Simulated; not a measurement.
Species: Pu. Configuration: [Rn] 5f6 7s2.

Calculated with a radial shooting solver on a logarithmic mesh with Libxc functionals: Dirac Kohn-Sham, BLYP, spin-unpolarised, spherical densities, finite nucleus; open shells fill j = l - 1/2 first; Fermi nuclear charge, rms radius 5.8948 fm.

Energy parts (hartree):
part                       energy
total                 -29671.1084
kinetic                36709.2728
electron-nucleus      -76924.5274
Hartree                11043.6461
exchange-correlation    -499.4999

Orbitals (lengths in bohr, moments of r in powers of bohr; r(max) is where P^2 peaks; r(90%) holds 90 % of the orbital's charge):
orbital  occ.  eigenvalue (hartree)  r(90%)   <1/r>    r(max)      <r>
1s1/2       2             -4478.923  0.0246   127.3  0.007818  0.01323
2s1/2       2             -843.3554  0.0867   32.35   0.04699  0.05470
2p1/2       2             -814.8478  0.0749   32.35   0.03331  0.04413
2p3/2       4             -658.2281  0.0888   23.37   0.04250  0.05463
3s1/2       2             -214.2845   0.211   11.75    0.1328   0.1425
3p1/2       2             -201.0751   0.202   11.66    0.1226   0.1336
3p3/2       4             -164.7866   0.228   9.287    0.1409   0.1525
3d3/2       4             -143.6389   0.204   9.192    0.1081   0.1313
3d5/2       6             -136.3620   0.211   8.722    0.1129   0.1369
4s1/2       2             -55.19083   0.443   5.039    0.2951   0.3092
4p1/2       2             -49.15407   0.445   4.933    0.2907   0.3070
4p3/2       4             -39.59002   0.497   4.116    0.3258   0.3440
4d3/2       4             -29.92181   0.503   3.938    0.3132   0.3398
4d5/2       6             -28.17436   0.519   3.773    0.3232   0.3508
4f5/2       6             -15.45282   0.523   3.515    0.2735   0.3380
4f7/2       8             -14.98897   0.530   3.453    0.2778   0.3433
5s1/2       2             -12.27996   0.904   2.252    0.6097   0.6402
5p1/2       2              -9.88957   0.945   2.141    0.6257   0.6641
5p3/2       4              -7.56590    1.06   1.835    0.6980   0.7438
5d3/2       4              -4.05064    1.21   1.612    0.7504   0.8287
5d5/2       6              -3.70556    1.25   1.548    0.7740   0.8570
6s1/2       2              -1.76869    2.03  0.9387     1.297    1.423
6p1/2       2              -1.08190    2.31  0.8264     1.416    1.598
6p3/2       4              -0.72176    2.72  0.6923     1.623    1.864
7s1/2       2              -0.13692    6.13  0.3027     3.479    4.143
5f5/2       6              -0.06860    2.40  0.9669    0.9864    1.438
5f7/2       0              -0.03232    2.59  0.9267     1.008    1.528

The highest occupied level is 5f5/2 at -1.867 eV. The density falls to 0.001 e/bohr^3 at r = 5.23 bohr. The electron density at the nucleus is 7.247e+06 e/bohr^3.

The run behind this took 0.17 s (wall time) on one thread (processor not recorded).
